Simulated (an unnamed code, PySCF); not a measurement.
Cl₂GaH₃O₂, neutral, multiplicity 1. Atoms are numbered in the order given.

```xyz
8

Ga    -0.1198     0.1410    -0.1004
Cl     1.5973     0.0456    -1.4044
Cl     0.2152     0.2237     2.0456
O     -1.6781     0.8058    -0.7290
H     -1.6079     1.5158    -1.3784
O     -1.1064    -1.6952    -0.1159
H     -1.9629    -1.3587    -0.4463
H     -1.2514    -1.9921     0.7981
```
Charge 0, spin multiplicity 1.

The structure is a stationary point at B3LYP-D3(BJ)/def2-SVP. The structure was generated by enumeration; whether it is a known compound was not checked. One conformer was computed; it need not be the lowest.

Vertical ionisation energy (IE) and electron affinity (EA) in eV. Rows of orbital energies are one-electron estimates. Where ΔSCF, EOM or ADC give a negative EA the extra electron is unbound and the value depends on the basis.

```csv
level,IE,EA
"−ε(HOMO), −ε(LUMO), ωB97X/def2-TZVP (PySCF)",11.22,-1.18
"−ε(HOMO), −ε(LUMO), PBE/def2-TZVP (PySCF)",7.18,1.83
"ΔSCF, PBE0/def2-SVPD (unnamed code), final states of multiplicity 2 and 2",10.89,-0.06
"ΔSCF, PBE/def2-SVPD (unnamed code), final states of multiplicity 2 and 2",10.25,0.17
```

Q: What vertical singlet–triplet gap does ΔSCF give with PBE0/def2-SVPD (unnamed code) and with PBE/def2-SVPD (unnamed code)? (The exact figures need the calculation; the answer reports its results.)

A: 6.15 and 5.32 eV (triplet above singlet where positive).
